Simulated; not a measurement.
**Nudged elastic band run: BF₂H₃S**

input.yaml

```yaml
crystal:
  periodic: [false, false, false]
  atoms:
    - { symbol: B, position_ang: [0.056643, 0.488056, -0.110298] }
    - { symbol: F, position_ang: [-0.050358, 0.820512, 1.166301] }
    - { symbol: H, position_ang: [1.113461, 0.493691, -0.654754] }
    - { symbol: F, position_ang: [-1.054192, 0.237142, -0.783839] }
    - { symbol: S, position_ang: [0.324378, -2.654227, 0.731197] }
    - { symbol: H, position_ang: [-0.897272, -3.001304, 0.27543] }
    - { symbol: H, position_ang: [-0.13276, -2.413369, 1.978164] }
basis:
  gaussian: { orbitals: "6-31G*" }
hamiltonian:
  xc: b3lyp
neb:
  order_check: false
  images: 5
  f_tol: 0.03
  max_iterations: 60
  final_atoms:
    - { symbol: B, position_ang: [0.11513672, -0.50186835, -0.40514965] }
    - { symbol: F, position_ang: [-0.20017021, 0.06794398, 2.11484333] }
    - { symbol: H, position_ang: [1.07516282, 0.19617166, -0.45357104] }
    - { symbol: F, position_ang: [-1.07339963, -0.06225637, -0.78213203] }
    - { symbol: S, position_ang: [0.34365433, -2.26188427, 0.05214829] }
    - { symbol: H, position_ang: [-0.95174296, -2.62907991, -0.06599383] }
    - { symbol: H, position_ang: [0.05125895, -0.83852574, 2.14205593] }
  initial_path:
    images:
      - { positions_ang: [[0.056643, 0.488056, -0.110298], [-0.050358, 0.820512, 1.166301], [1.113461, 0.493691, -0.654754], [-1.054192, 0.237142, -0.783839], [0.324378, -2.654227, 0.731197], [-0.897272, -3.001304, 0.27543], [-0.13276, -2.413369, 1.978164]] }
      - { positions_ang: [[0.04200387, 0.32493346, -0.07342825], [-0.03422177, 0.54695256, 1.33428279], [1.09175801, 0.32478029, -0.63170368], [-1.07761518, 0.16169275, -0.74579799], [0.24136045, -2.46215715, 0.71843549], [-0.82601541, -2.96107998, 0.12784047], [-0.07736997, -1.96462095, 1.87257216]] }
      - { positions_ang: [[0.02736473, 0.16181092, -0.0365585], [-0.01808554, 0.27339313, 1.50226459], [1.07005503, 0.15586959, -0.60865335], [-1.10103836, 0.08624351, -0.70775698], [0.1583429, -2.2700873, 0.70567398], [-0.75475882, -2.92085595, -0.01974907], [-0.02197994, -1.51587289, 1.76698032]] }
      - { positions_ang: [[0.0127256, -0.00131161, 0.00031125], [-0.00194931, -0.00016631, 1.67024638], [1.04835204, -0.01304112, -0.58560303], [-1.12446154, 0.01079426, -0.66971596], [0.07532535, -2.07801745, 0.69291247], [-0.68350223, -2.88063193, -0.1673386], [0.03341009, -1.06712484, 1.66138849]] }
      - { positions_ang: [[0.04686264, -0.16816386, -0.13484238], [-0.06802295, 0.02253712, 1.81844536], [1.05728897, 0.05669647, -0.54159236], [-1.1074409, -0.01355595, -0.70718799], [0.16476834, -2.13930639, 0.47932441], [-0.77291581, -2.79678126, -0.13355701], [0.03935971, -0.99092514, 1.82161097]] }
      - { positions_ang: [[0.08099968, -0.3350161, -0.26999601], [-0.13409658, 0.04524055, 1.96664435], [1.06622589, 0.12643407, -0.4975817], [-1.09042027, -0.03790616, -0.74466001], [0.25421133, -2.20059533, 0.26573635], [-0.86232939, -2.71293058, -0.09977542], [0.04530933, -0.91472544, 1.98183345]] }
      - { positions_ang: [[0.11513672, -0.50186835, -0.40514965], [-0.20017021, 0.06794398, 2.11484333], [1.07516282, 0.19617166, -0.45357104], [-1.07339963, -0.06225637, -0.78213203], [0.34365433, -2.26188427, 0.05214829], [-0.95174296, -2.62907991, -0.06599383], [0.05125895, -0.83852574, 2.14205593]] }
```

Command:

```bash
$ dft run input.yaml --threads 1 --pin off --max-ram 2048MiB --backend cpu --events-out ev --progress --plain --runs-dir out
```

Output, in part (warnings, iteration lines, the closing report on the highest movable image, with atoms numbered from 0):

```
NEB end point (image 0): max|allowed force component| = 2.272e-2 eV/Å (the criterion of neb.relax_end_points is 1.000e-2)
NEB end point (image 6): max|allowed force component| = 1.076e-2 eV/Å (the criterion of neb.relax_end_points is 1.000e-2)
NEB iter   1: max|band force component| = 5.594e0 eV/Å  barrier→ = 3.8534 eV  barrier← = 2.6830 eV  Δτ_max = 0.2000 Å  (168 SCF iters)
NEB iter   2: max|band force component| = 3.678e0 eV/Å  barrier→ = 2.3210 eV  barrier← = 1.1506 eV  Δτ_max = 0.2000 Å  (154 SCF iters)
NEB iter   3: max|band force component| = 2.613e0 eV/Å  barrier→ = 1.7146 eV  barrier← = 0.5441 eV  Δτ_max = 0.2000 Å  (148 SCF iters)
NEB iter   4: max|band force component| = 1.494e0 eV/Å  barrier→ = 1.6969 eV  barrier← = 0.5265 eV  Δτ_max = 0.1369 Å  (138 SCF iters)
NEB iter   5: max|band force component| = 6.433e-1 eV/Å  barrier→ = 1.6556 eV  barrier← = 0.4852 eV  Δτ_max = 0.0753 Å  (136 SCF iters)
NEB iter   6: max|band force component| = 5.314e-1 eV/Å  barrier→ = 1.6068 eV  barrier← = 0.4364 eV  Δτ_max = 0.1502 Å  (140 SCF iters)
NEB iter   7: max|band force component| = 5.968e-1 eV/Å  barrier→ = 1.5707 eV  barrier← = 0.4003 eV  Δτ_max = 0.0742 Å  (132 SCF iters)
NEB iter   8: max|band force component| = 1.322e0 eV/Å  barrier→ = 1.5536 eV  barrier← = 0.3832 eV  Δτ_max = 0.0373 Å  (140 SCF iters)
NEB iter   9: max|band force component| = 5.981e-1 eV/Å  barrier→ = 1.5449 eV  barrier← = 0.3744 eV  Δτ_max = 0.0749 Å  (140 SCF iters)
NEB iter  10: max|band force component| = 3.383e0 eV/Å  barrier→ = 1.5406 eV  barrier← = 0.3701 eV  Δτ_max = 0.0377 Å  (141 SCF iters)
NEB iter  11: max|band force component| = 1.634e0 eV/Å  barrier→ = 1.5410 eV  barrier← = 0.3706 eV  Δτ_max = 0.0753 Å  (123 SCF iters)
NEB iter  12: max|band force component| = 3.263e-1 eV/Å  barrier→ = 1.5379 eV  barrier← = 0.3674 eV  CI = image 4  Δτ_max = 0.1477 Å  (129 SCF iters)
NEB iter  13: max|band force component| = 3.742e0 eV/Å  barrier→ = 1.5458 eV  barrier← = 0.3753 eV  CI = image 4  Δτ_max = 0.0727 Å  (136 SCF iters)
NEB iter  14: max|band force component| = 6.010e-1 eV/Å  barrier→ = 1.5463 eV  barrier← = 0.3759 eV  CI = image 4  Δτ_max = 0.0927 Å  (131 SCF iters)
NEB iter  15: max|band force component| = 8.012e-1 eV/Å  barrier→ = 1.5463 eV  barrier← = 0.3759 eV  CI = image 4  Δτ_max = 0.0478 Å  (120 SCF iters)
NEB iter  16: max|band force component| = 8.881e-2 eV/Å  barrier→ = 1.5463 eV  barrier← = 0.3758 eV  CI = image 4  Δτ_max = 0.0164 Å  (115 SCF iters)
NEB iter  17: max|band force component| = 4.084e-2 eV/Å  barrier→ = 1.5463 eV  barrier← = 0.3758 eV  CI = image 4  Δτ_max = 0.0947 Å  (119 SCF iters)
NEB iter  18: max|band force component| = 1.537e0 eV/Å  barrier→ = 1.5463 eV  barrier← = 0.3758 eV  CI = image 4  Δτ_max = 0.0477 Å  (113 SCF iters)
NEB iter  19: max|band force component| = 3.915e-1 eV/Å  barrier→ = 1.5463 eV  barrier← = 0.3758 eV  CI = image 4  Δτ_max = 0.0466 Å  (108 SCF iters)
NEB iter  20: max|band force component| = 6.438e-2 eV/Å  barrier→ = 1.5463 eV  barrier← = 0.3758 eV  CI = image 4  Δτ_max = 0.0371 Å  (109 SCF iters)
NEB iter  21: max|band force component| = 2.221e-1 eV/Å  barrier→ = 1.5463 eV  barrier← = 0.3758 eV  CI = image 4  Δτ_max = 0.0186 Å  (106 SCF iters)
NEB iter  22: max|band force component| = 1.907e-1 eV/Å  barrier→ = 1.5463 eV  barrier← = 0.3758 eV  CI = image 4  Δτ_max = 0.0186 Å  (105 SCF iters)
NEB iter  23: max|band force component| = 1.542e-1 eV/Å  barrier→ = 1.5463 eV  barrier← = 0.3758 eV  CI = image 4  Δτ_max = 0.0186 Å  (100 SCF iters)
NEB iter  24: max|band force component| = 2.681e-1 eV/Å  barrier→ = 1.5463 eV  barrier← = 0.3758 eV  CI = image 4  Δτ_max = 0.0093 Å  (106 SCF iters)
NEB iter  25: max|band force component| = 1.418e-1 eV/Å  barrier→ = 1.5463 eV  barrier← = 0.3758 eV  CI = image 4  Δτ_max = 0.0093 Å  (101 SCF iters)
NEB iter  26: max|band force component| = 2.054e-2 eV/Å  barrier→ = 1.5463 eV  barrier← = 0.3758 eV  CI = image 4  Δτ_max = 0.0000 Å  (219 SCF iters)
Total energy: -16995.60414576 eV, -624.5769323223 hartree
Atom 0 at     0.074282    -0.281261    -0.043825 Å, force    -0.000011    -0.000039     0.000038 eV/Å
Atom 1 at    -0.156342    -0.001082     1.538594 Å, force     0.000021    -0.000009    -0.000017 eV/Å
Atom 2 at     1.088893     0.247796    -0.366786 Å, force     0.000018     0.000031    -0.000021 eV/Å
Atom 3 at    -1.078204    -0.026949    -0.673068 Å, force    -0.000003    -0.000001    -0.000004 eV/Å
Atom 4 at     0.351743    -2.243076     0.367405 Å, force    -0.000012     0.000020    -0.000001 eV/Å
Atom 5 at    -0.936149    -2.604668     0.176126 Å, force     0.000006    -0.000003    -0.000010 eV/Å
Atom 6 at     0.015677    -1.120261     1.603756 Å, force    -0.000017     0.000001     0.000015 eV/Å
Dipole moment:    -0.071406    -0.225943     0.180135 e Å
```

It converged. A vibrational analysis at the climbing image gives one clearly imaginary mode, 851i cm⁻¹: a first-order saddle point. The orbitals stay closed-shell, which can raise the energy where a bond breaks towards radicals; this wasn't checked here.

Final band (atoms are numbered from 1 in the order of the input):

```tsv
image	path coordinate (Å)	energy (eV)	B1–F2 (Å)	S5–H7 (Å)	B1–S5 (Å)
0	0.00	0.00	1.32	1.35	3.26
1	0.55	0.01	1.33	1.35	3.18
2	1.09	0.10	1.33	1.35	2.86
3	1.63	0.61	1.39	1.38	2.36
4	2.18	1.55	1.62	1.70	2.02
5	2.71	1.27	2.11	2.18	1.88
6	3.24	1.17	2.60	2.55	1.83
```

The run took 4.5 min on 1 thread of Arm Neoverse V2, on a shared host, peak memory 0.13 GiB.
